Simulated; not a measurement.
Reactions of CBCl2NO (`O=C=NB(Cl)Cl`).

Calculated with an electronic-structure code (gas phase, PBE0-D4/def2-TZVP geometries, no zero-point term in ΔE). CCSD(T)/CBS adds triple-zeta CCSD(T) − MP2 to the extrapolated MP2 energy (def2 sets, frozen cores). This one scheme is used for every species. Functionals use def2-TZVPP. For Se outer-core shells are correlated without core-valence functions, which leaves a few kJ/mol of doubt a bond. Scalar relativity is left out up to krypton. Each species was taken in one conformer, which may not be the lowest.

```
                                             reaction  CCSD(T)/CBS(def2) (eV)
`O=C=NB(Cl)Cl` + `C[Se]P` → `C[Se]B(Cl)Cl` + `O=C=NP`                    0.55
      `O=C=NB(Cl)Cl` + CH₃NH₂ → `CNB(Cl)Cl` + `N=C=O`                   -0.44
         `O=C=NB(Cl)Cl` + HCl → `ClB(Cl)Cl` + `N=C=O`                    0.22
          `O=C=NB(Cl)Cl` + NH₃ → `NB(Cl)Cl` + `N=C=O`                   -0.29
     `O=C=NB(Cl)Cl` + H₂Se → `ClB(Cl)[SeH]` + `N=C=O`                       ?
```

Q: Fill in the missing values. (An estimate is asked.)

A: the program gave: `O=C=NB(Cl)Cl` + H₂Se → `ClB(Cl)[SeH]` + `N=C=O`: +0.31 eV.

Largest T1 diagnostic: 0.018, for `N=C=O`.

Wall-clock times of runs on species here (2 to 9 atoms): PBE0-D4/def2-TZVPP single point (13 runs), 0.2 to 3.8 s each; PBE0-D4/def2-TZVP vibrational analysis (13 runs), 1.5 s to 2.2 min each. They ran on 2 to 4 threads of various AMD EPYC and Arm Neoverse processors (where recorded). Some hosts were shared, so the times are rough. The program was a development build.
